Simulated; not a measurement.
Reactions of BH₇OSSi₂, SMILES `OB(S)[SiH2][SiH3]`.

Calculated with an electronic-structure code (gas phase, PBE0-D4/def2-TZVP geometries, no zero-point term in ΔE). CCSD(T)/CBS adds triple-zeta CCSD(T) − MP2 to the extrapolated MP2 energy (def2 sets, frozen cores). This one scheme is used for every species. DFT in def2-TZVPP. def2 core potentials past Kr. For Ge, I outer-core shells are correlated without core-valence functions, which leaves a few kJ/mol of doubt a bond. Scalar relativity is left out up to krypton. Each species was taken in one conformer, which may not be the lowest.

| reaction | CCSD(T)/CBS(def2) (kcal/mol) |
| --- | --- |
| `OB(S)[SiH2][SiH3]` + `[SiH3][SiH2][SiH2][GeH3]` → `[SiH3][SiH2][SiH2][GeH2][SiH2][SiH3]` + `OBS` | -11.2 |
| `OB(S)[SiH2][SiH3]` + HI → `[SiH3][SiH2]I` + `OBS` | -24.4 |
| `OB(S)[SiH2][SiH3]` + H₂O → `OB(O)S` + disilane | -29.7 |
| `OB(S)[SiH2][SiH3]` + H–F → `F[SiH2][SiH3]` + `OBS` | ? |
| `OB(S)[SiH2][SiH3]` + `OCF` → `FCO[SiH2][SiH3]` + `OBS` | ? |
| `OB(S)[SiH2][SiH3]` + `[CH2]1[NH][AlH]1` → `[SiH3][SiH2][N]1[CH2][AlH]1` + `OBS` | -19.0 |

Task: Fill in the missing values. (Estimate.)

Result: the program gave: `OB(S)[SiH2][SiH3]` + H–F → `F[SiH2][SiH3]` + `OBS`: -30.6 kcal/mol; `OB(S)[SiH2][SiH3]` + `OCF` → `FCO[SiH2][SiH3]` + `OBS`: -20.4 kcal/mol.

Largest T1 diagnostic: 0.015, for `[CH2]1[NH][AlH]1`.

Wall times of runs on species here (2 to 20 atoms): PBE0-D4/def2-TZVPP single point (15 runs), 0.15 to 4.2 s each on 2 to 8 threads, plus one NVIDIA H100 GPU for one of the runs; PBE0-D4/def2-TZVP vibrational analysis (11 runs), 0.8 s to 2.9 min each on 2 to 8 threads. They ran on various Arm Neoverse and Intel Xeon processors (where recorded). Some hosts and some GPUs were shared, so the times are rough. The program was a development build.
